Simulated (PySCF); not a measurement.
HCl$_{3}$OTi, triplet, at a GFN2-xTB geometry (such geometries of metal compounds can be far from the true shape) (an excited state: Ti(IV) is d$^0$, so the ground state is a closed-shell singlet, and here one electron has moved from chlorine to titanium).

The PySCF input:
```python
from pyscf import gto, scf

mol = gto.M(
    atom='''
Ti   -0.54974885    0.09796153   -0.12187001
Cl    1.41842475    1.26250066   -0.23209330
Cl    0.69149532   -0.35310938    1.74838553
Cl   -0.31145690   -1.58084807   -1.40392371
O    -1.95692250    0.98389176    0.08434367
H    -2.82401938    1.38847767    0.09612609
''',
    basis='def2-svp',
    spin=2,
    verbose=4,
)

mf = scf.UHF(mol)
mf = mf.density_fit(auxbasis='def2-universal-jkfit')
mf.kernel()
mf.analyze()
```

**Question.** What does this run give for the total energy, dipole moment, HOMO energy, <S^2>, nuclear repulsion energy, number of basis functions?

**Answer.** 
- total energy = -2301.9211 Eh
- dipole moment = 3.50 D
- HOMO energy = -11.80 eV
- <S^2> = 2.018
- nuclear repulsion energy = 544.5884 Eh
- number of basis functions = 104

These values belong to the state on which the SCF converged, which isn't shown to be the lowest.
